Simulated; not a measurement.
**Molecular dynamics of ClH5OSi2**

Input file:

```yaml
crystal:
  periodic: [false, false, false]
  atoms:
    - { symbol: Si, position_ang: [-0.074531, 0.023187, -0.21377] }
    - { symbol: O, position_ang: [-0.923121, -0.136618, 1.159552] }
    - { symbol: Si, position_ang: [-1.390062, -0.437326, 2.710627] }
    - { symbol: H, position_ang: [-2.44324, -1.47343, 2.703657] }
    - { symbol: H, position_ang: [-0.23464, -0.910831, 3.500532] }
    - { symbol: H, position_ang: [-1.92346, 0.804505, 3.306249] }
    - { symbol: Cl, position_ang: [1.946675, -0.171749, 0.194157] }
    - { symbol: H, position_ang: [-0.28759, 1.358336, -0.786752] }
    - { symbol: H, position_ang: [-0.439831, -1.036775, -1.162953] }
basis:
  gaussian: { orbitals: def2-SVP }
hamiltonian:
  xc: hf
md:
  timestep: 0.25
  n_steps: 100
  ensemble: nvt_langevin
  temperature: 1500.0
  initial_velocities: maxwell_boltzmann
  seed: 776913
  friction: 0.5
```

Launched with:

```bash
$ dft run input.yaml --threads 1 --pin off --max-ram 2048MiB --backend cpu --events-out ev --progress --plain --runs-dir out
```

It starts from a relaxed structure.

Output, in part (one step line in 4, the closing report, with atoms numbered from 0):

```
md step     0: t =     0.00 fs  T =  1333.3 K  F+E_penalty+E_count = -30337.69500033 eV  E_kin = 1.551120 eV  (26 SCF iters)
md step     4: t =     1.00 fs  T =   945.5 K  F+E_penalty+E_count = -30337.65599944 eV  E_kin = 1.099919 eV  (22 SCF iters)
md step     8: t =     2.00 fs  T =  1358.9 K  F+E_penalty+E_count = -30337.59329322 eV  E_kin = 1.580907 eV  (22 SCF iters)
md step    12: t =     3.00 fs  T =  1304.8 K  F+E_penalty+E_count = -30337.51865763 eV  E_kin = 1.517909 eV  (22 SCF iters)
md step    16: t =     4.00 fs  T =  1555.8 K  F+E_penalty+E_count = -30337.33767854 eV  E_kin = 1.809947 eV  (22 SCF iters)
md step    20: t =     5.00 fs  T =  1336.6 K  F+E_penalty+E_count = -30337.23345707 eV  E_kin = 1.554889 eV  (22 SCF iters)
md step    24: t =     6.00 fs  T =  1240.5 K  F+E_penalty+E_count = -30337.17235912 eV  E_kin = 1.443142 eV  (22 SCF iters)
md step    28: t =     7.00 fs  T =  1143.6 K  F+E_penalty+E_count = -30337.15411094 eV  E_kin = 1.330449 eV  (22 SCF iters)
md step    32: t =     8.00 fs  T =  1464.3 K  F+E_penalty+E_count = -30337.23053791 eV  E_kin = 1.703428 eV  (22 SCF iters)
md step    36: t =     9.00 fs  T =  1490.1 K  F+E_penalty+E_count = -30337.21686425 eV  E_kin = 1.733462 eV  (22 SCF iters)
md step    40: t =    10.00 fs  T =   932.3 K  F+E_penalty+E_count = -30337.20712232 eV  E_kin = 1.084606 eV  (22 SCF iters)
md step    44: t =    11.00 fs  T =  1281.0 K  F+E_penalty+E_count = -30337.25814929 eV  E_kin = 1.490214 eV  (22 SCF iters)
md step    48: t =    12.00 fs  T =  1138.0 K  F+E_penalty+E_count = -30337.21613221 eV  E_kin = 1.323833 eV  (27 SCF iters)
md step    52: t =    13.00 fs  T =  1260.0 K  F+E_penalty+E_count = -30337.13909345 eV  E_kin = 1.465811 eV  (22 SCF iters)
md step    56: t =    14.00 fs  T =  1099.2 K  F+E_penalty+E_count = -30337.07937879 eV  E_kin = 1.278713 eV  (22 SCF iters)
md step    60: t =    15.00 fs  T =  1198.3 K  F+E_penalty+E_count = -30336.99960642 eV  E_kin = 1.394054 eV  (22 SCF iters)
md step    64: t =    16.00 fs  T =  1560.9 K  F+E_penalty+E_count = -30337.00416644 eV  E_kin = 1.815850 eV  (22 SCF iters)
md step    68: t =    17.00 fs  T =  1365.6 K  F+E_penalty+E_count = -30337.11130244 eV  E_kin = 1.588672 eV  (22 SCF iters)
md step    72: t =    18.00 fs  T =  1728.7 K  F+E_penalty+E_count = -30337.15402512 eV  E_kin = 2.011047 eV  (22 SCF iters)
md step    76: t =    19.00 fs  T =  1837.5 K  F+E_penalty+E_count = -30337.23422540 eV  E_kin = 2.137691 eV  (22 SCF iters)
md step    80: t =    20.00 fs  T =  1235.6 K  F+E_penalty+E_count = -30337.23013084 eV  E_kin = 1.437464 eV  (22 SCF iters)
md step    84: t =    21.00 fs  T =  1998.1 K  F+E_penalty+E_count = -30337.06517472 eV  E_kin = 2.324463 eV  (21 SCF iters)
md step    88: t =    22.00 fs  T =   816.1 K  F+E_penalty+E_count = -30336.86049191 eV  E_kin = 0.949369 eV  (22 SCF iters)
md step    92: t =    23.00 fs  T =  1566.4 K  F+E_penalty+E_count = -30336.89482076 eV  E_kin = 1.822276 eV  (22 SCF iters)
md step    96: t =    24.00 fs  T =  1652.7 K  F+E_penalty+E_count = -30336.96061302 eV  E_kin = 1.922671 eV  (22 SCF iters)
md step   100: t =    25.00 fs  T =  1540.0 K  F+E_penalty+E_count = -30336.94187900 eV  E_kin = 1.791579 eV  (27 SCF iters)
Total energy: -30336.94187900 eV, -1114.8620509355 hartree
Atom 0 at     0.003334     0.011865    -0.321639 Å, force    -2.447933    -0.099774     2.816672 eV/Å
Atom 1 at    -0.825121    -0.148269     1.186291 Å, force     0.205086    -0.208995    -1.543412 eV/Å
Atom 2 at    -1.295450    -0.418376     2.756770 Å, force    -1.644119     0.939841    -0.941185 eV/Å
Atom 3 at    -2.038353    -1.661369     3.017949 Å, force    -0.624863    -0.068603    -0.586718 eV/Å
Atom 4 at    -0.150348    -0.717054     3.442511 Å, force     2.487335    -0.074067     1.620576 eV/Å
Atom 5 at    -2.082102     0.738819     3.446129 Å, force     0.709759    -0.824903    -0.963121 eV/Å
Atom 6 at     1.963934    -0.144613     0.167676 Å, force     0.727196     0.267977    -0.148220 eV/Å
Atom 7 at    -0.565058     1.292712    -0.753804 Å, force     0.677377     0.209809    -0.386743 eV/Å
Atom 8 at    -0.280209    -1.030429    -1.311966 Å, force    -0.089838    -0.141284     0.132152 eV/Å
Dipole moment:    -0.129755     0.048410    -0.253412 e Å
```

All steps were run. A run of 0.025 ps of so small a system gives no equilibrium averages. The friction is so strong that the motion is overdamped, so the time scale means little.

The same pairs are bonded in the first frame and the last. Pairs count as bonded within 1.25 times the sum of covalent radii (0.12 Å more for H–H).

Last frame:

```xyz
9
Properties=species:S:1:pos:R:3
Si 0.003 0.012 -0.322
O -0.825 -0.148 1.186
Si -1.295 -0.418 2.757
H -2.038 -1.661 3.018
H -0.150 -0.717 3.442
H -2.082 0.739 3.446
Cl 1.964 -0.145 0.168
H -0.565 1.293 -0.754
H -0.280 -1.030 -1.312
```

Time of the run: 2.3 min on 1 thread of Arm Neoverse V2, on a shared host, peak memory 0.17 GiB.
